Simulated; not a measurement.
Values are calculated unless marked as measured or tabulated.
No96+, configuration [He] 2s2 2p2 (the NIST ground configuration). Code: a radial shooting solver on a logarithmic mesh with Libxc functionals. Model: Dirac Kohn-Sham, LB94 model potential, spin-unpolarised, spherical densities, finite nucleus; open shells fill j = l - 1/2 first; Fermi nuclear charge, rms radius 5.9 fm (estimated from 0.836 A^(1/3) + 0.57 fm).

Unscreened Slater integrals over Kohn-Sham orbitals (cm^-1). Large and small components are both included. Empty in this configuration: 2p3/2.

integral              value
F0(2p1/2,2p1/2)     5501600
F0(2p1/2,2s1/2)     4741800
G1(2p1/2,2s1/2)     2216000
F0(2p1/2,1s1/2)     7827000
G1(2p1/2,1s1/2)     1155700
F0(2p1/2,2p3/2)     4673200
G2(2p1/2,2p3/2)     1818700
F0(2s1/2,2s1/2)     4304800
F0(2s1/2,1s1/2)     6436100
G0(2s1/2,1s1/2)      942210
F0(2s1/2,2p3/2)     4192800
G1(2s1/2,2p3/2)     2368600
F0(1s1/2,1s1/2)  1.8369e+07
F0(1s1/2,2p3/2)     5702700
G1(1s1/2,2p3/2)      873640
F0(2p3/2,2p3/2)     4173400
F2(2p3/2,2p3/2)     1982800

Time and hardware: the run behind this took 0.06 s (wall time) on one thread (processor not recorded).
